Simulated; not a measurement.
Results of a calculation; reference values are marked as such.
All-electron atom: Md4+ in [Rn] 5f11. Level of theory: scalar-relativistic Kohn-Sham, RPBE, spin-unpolarised, spherical densities, point nucleus (a radial shooting solver on a logarithmic mesh with Libxc functionals).

Radial electron density D(r) = 4 pi r^2 rho(r):

r (bohr),D(r) (e/bohr)
0.001701,66.40
0.002324,88.76
0.003175,113.2
0.004304,134.9
0.005879,149.1
0.007968,149.8
0.01089,138.7
0.01487,130.3
0.02015,145.0
0.02753,183.5
0.03732,204.5
0.05098,179.2
0.06965,163.5
0.09439,195.6
0.129,178.4
0.1748,129.9
0.2388,149.0
0.3262,114.0
0.4421,58.34
0.6039,53.15
0.8185,37.41
1.118,20.77
1.528,10.14
2.07,2.825
2.828,0.3186
3.833,0.01197

D(r) has 5 maxima, at r = 0.00695, 0.0367, 0.105, 0.250, 0.553 bohr, and minima at 0.0148, 0.0648, 0.182, 0.523 bohr, inside which lie 1.81, 10.66, 30.33, 64.06 electrons.

The calculation behind this took 0.28 s of wall time on one thread (processor not recorded).
